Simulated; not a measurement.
Problem. The nobelium ion No5+, configuration [Rn] 5f10 6d1 (not the ground configuration). All-electron calculation, scalar-relativistic Kohn-Sham, r2SCAN, spin-polarised, spherical densities, finite nucleus; open shells are filled with parallel spins first (spin-orbit coupling, left out, can overturn this in heavy ions); meta-GGA in the generalised Kohn-Sham scheme; Fermi nuclear charge, rms radius 5.9 fm (estimated from 0.836 A^(1/3) + 0.57 fm). Program: a radial shooting solver on a logarithmic mesh with Libxc functionals. Some entries of the table are withheld. Estimate them.

orbital  occ.  eigenvalue (eV)  r(max) (bohr)  <1/r> (bohr^-1)
1s down     1        -150173.0       0.006631            149.8
1s up       1        -150173.0       0.006631            149.8
2s up       1        -29361.80        0.04083            35.42
2s down     1        -29361.74        0.04083            35.42
2p up       3        -23385.64        0.03612            27.63
2p down     3        -23385.58        0.03612            27.63
3s up       1        -7723.293         0.1165            12.90
3s down     1        -7722.241         0.1165            12.90
3p up       3        -6097.933         0.1220            10.76
3p down     3        -6096.793         0.1220            10.76
3d up       5        -4905.023         0.1005            9.829
3d down     5        -4904.121         0.1005            9.830
4s up       1        -2145.053         0.2584            5.652
4s down     1        -2144.561         0.2584            5.650
4p up       3        -1615.078         0.2812            4.823
4p down     3        -1614.798         0.2812            4.821
4d up       5        -1158.195         0.2837            4.342
4d down     5        -1157.808         0.2838            4.341
4f up       7        -703.2066         0.2424            3.997
4f down     7        -702.3300         0.2425            3.996
5s up       1        -557.8173         0.5250            2.613
5s down     1        -554.9997         0.5241            2.621
5p up       3        -387.7223         0.5886            2.216
5p down     3        -383.9759         0.5875            2.223
5d up       5        -228.4617         0.6524            1.880
5d down     5        -224.2377         0.6511            1.884
6s up       1        -135.1419          1.075            1.162
6s down     1        -132.0614          1.078            1.153
6p up       3         -90.7509            (1)           0.9296
6p down     3         -88.3083            (2)           0.9231
5f up       7         -80.2919         0.7626            1.410
5f down     3         -76.2092         0.7630            1.404
6d up       1         -51.2365          1.642           0.6861
6d down     0         -48.9587          1.643           0.6841

Solution. 
(1) 6p up r(max) (bohr): 1.281
(2) 6p down r(max) (bohr): 1.285

Time and hardware: the calculation behind this took 0.36 s (wall time) on one thread (processor not recorded).
